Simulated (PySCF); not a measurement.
Several orderings of computed values.

Each SMILES stands for a single optimised conformer of the isolated species, non-relativistic unless stated; the electronic structure was computed with PySCF and density fitting.

The conformers computed, where there is a choice (atom-mapped SMILES and torsion angles):
- `[CH3:1][CH2:2][C@:3]([CH3:4])([C:5]#[N:6])[CH:7]=[O:8]`: C1–C2–C3–C4 -62°, C2–C3–C7–O8 -129°
- `[CH3:1][CH:2]([CH3:3])[O:4][CH:5]([CH3:6])[CH3:7]`: C1–C2–O4–C5 -86°, C2–O4–C5–C6 153°
- `[CH:1]#[C:2][CH2:3][C:4](=[O:5])[N:6]([CH3:7])[CH3:8]`: C2–C3–C4–O5 -115°, C3–C4–N6–C7 178°
- `[CH2:1]=[CH:2][Si@H:3]([N:4]=[CH2:5])[CH:6]([Cl:7])[Cl:8]`: C1–C2–Si3–N4 -21°, C2–Si3–N4–C5 124°, C2–Si3–C6–Cl7 -58°
- `[F:1][C:2]([F:3])([F:4])[CH2:5][CH2:6][c+:7]1[cH:8][cH:9]1`: F1–C2–C5–C6 -178°, C2–C5–C6–C7 178°, C5–C6–C7–C8 180°
- `[CH3:1][CH:2]([CH3:3])[c:4]1[cH:5][o:6][cH:7][n:8]1`: C1–C2–C4–C5 119°
- `[CH3:1][S:2][CH2:3][CH2:4][SiH2:5][Si@@H:6]([CH3:7])[SiH3:8]`: C1–S2–C3–C4 -66°, S2–C3–C4–Si5 -45°, C3–C4–Si5–Si6 -47°, C4–Si5–Si6–C7 -154°
- `[CH:1]#[C:2][C:3](=[O:4])[N:5]([CH3:6])[CH2:7][CH3:8]`: C2–C3–N5–C6 -178°, C3–N5–C7–C8 -90°
- `[CH3:1][CH2:2][c:3]1[s:4][cH:5][p:6][c:7]1[CH3:8]`: C1–C2–C3–S4 -85°
- `[CH2:1]=[CH:2][c:3]1[cH:4][p-:5][c:6]([CH:7]=[CH2:8])[c:9]1[CH3:10]`: C1–C2–C3–C4 0°, P5–C6–C7–C8 1°

Question: Rank by HOMO–LUMO gap, highest first (PBE0/pcSseg-1 at GFN2-xTB geometries).
A. `Cn1nnc2c(F)c(F)ccc21`
B. `C#CCC(=O)N(C)C`
C. `C=C[Si@H](N=C)C(Cl)Cl`
D. `CC(C)OC(C)C`
E. `CC[C@](C)(C#N)C=O`

Answer: D (8.52 eV), B (7.53 eV), E (6.61 eV), C (6.04 eV), A (5.56 eV).

Q: Give the two extremes of that set in kcal/mol.

A: `Cn1nnc2c(F)c(F)ccc21`: 128 kcal/mol; `CC(C)OC(C)C`: 196 kcal/mol.

Question: Rank by HOMO energy, highest first (PBE0/pcSseg-1 at GFN2-xTB geometries).
A. `CC(C)c1cocn1`
B. `FC(F)(F)CC[c+]1cc1`
C. `O=C[C@](C#N)(C)CC`
D. `CSCC[SiH2][Si@@H](C)[SiH3]`
E. `N(=C)[Si@H](C(Cl)Cl)C=C`

Answer: D (-6.47 eV), A (-7.02 eV), E (-7.35 eV), C (-8.07 eV), B (-14.49 eV).

Q: By how much do the two ends of that ranking differ?

A: By 8.02 eV, between `CSCC[SiH2][Si@@H](C)[SiH3]` and `FC(F)(F)CC[c+]1cc1`.

Question: Rank by dipole moment, highest first (PBE0/pcSseg-1 at GFN2-xTB geometries).
A. `CCc1scpc1C`
B. `CC[C@](C)(C#N)C=O`
C. `CN1N=NC2=C1C=CC(F)=C2F`
D. `CC(C)c1cocn1`
E. `C=C[Si@H](N=C)C(Cl)Cl`
F. `C(N(CC)C)(=O)C#C`

Answer: C (5.98 D), F (4.13 D), B (3.83 D), E (3.26 D), A (1.94 D), D (1.25 D).

Q: By how much do the two ends of that ranking differ?

A: By 4.73 D, between `Cn1nnc2c(F)c(F)ccc21` and `CC(C)c1cocn1`.

Question: Rank by smallest rotational constant, lowest first (GFN2-xTB).
A. `CCc1scpc1C`
B. `C=Cc1c(C)c(C=C)[p-]c1`
C. `CC(C)c1cocn1`
D. `CSCC[SiH2][Si@@H](C)[SiH3]`
E. `FC(CC[c+]1cc1)(F)F`

Answer: D (0.478 GHz), B (0.599 GHz), E (0.708 GHz), A (0.874 GHz), C (1.381 GHz).

Timing: 11 timed runs behind this (PBE0/pcSseg-1 NMR shielding; inputs of 15 to 24 atoms) took 19 s to 2.8 min of wall time each (median 67 s), on one thread of various AMD EPYC, Arm Neoverse and Intel Xeon processors (where recorded). Some hosts were shared with other jobs, which can slow a run.
